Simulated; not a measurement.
Values are calculated unless marked as measured or tabulated.
Question: These are the eigenvalues of the occupied orbitals of an atom or ion with whole-number occupations (hartree). Code: a radial shooting solver on a logarithmic mesh with Libxc functionals. Model: scalar-relativistic Kohn-Sham, PBEsol, spin-polarised, spherical densities, finite nucleus; Fermi nuclear charge, rms radius of each element as measured or else 0.836 A^(1/3) + 0.57 fm.

orbital  eigenvalue
1s up     -4957.559
1s down   -4957.545
2s up     -1123.108
2s down   -1122.352
2p up     -960.3915
2p down   -959.7277
3s up     -431.2996
3s down   -430.3199
3p up     -385.1442
3p down   -384.2011
3d up     -353.0670

Which element is it, and in what charge state? The configuration may be excited. Open shells, if any, are filled with parallel spins first.

Answer: Z = 96, curium, charge +75: Cm75+ in [Ar] 3d3. The list shows which subshells hold electrons but not how many an open one holds; the 1s level, -4957.6 hartree, gives Z - s = 99.6 by -(Z - s)^2/2, which with screening and relativity narrows Z to a few neighbours, and the depths of the outer levels then fix element, charge and occupations together.

Cost: the calculation behind this took 0.14 s of wall time on one thread (processor not recorded).
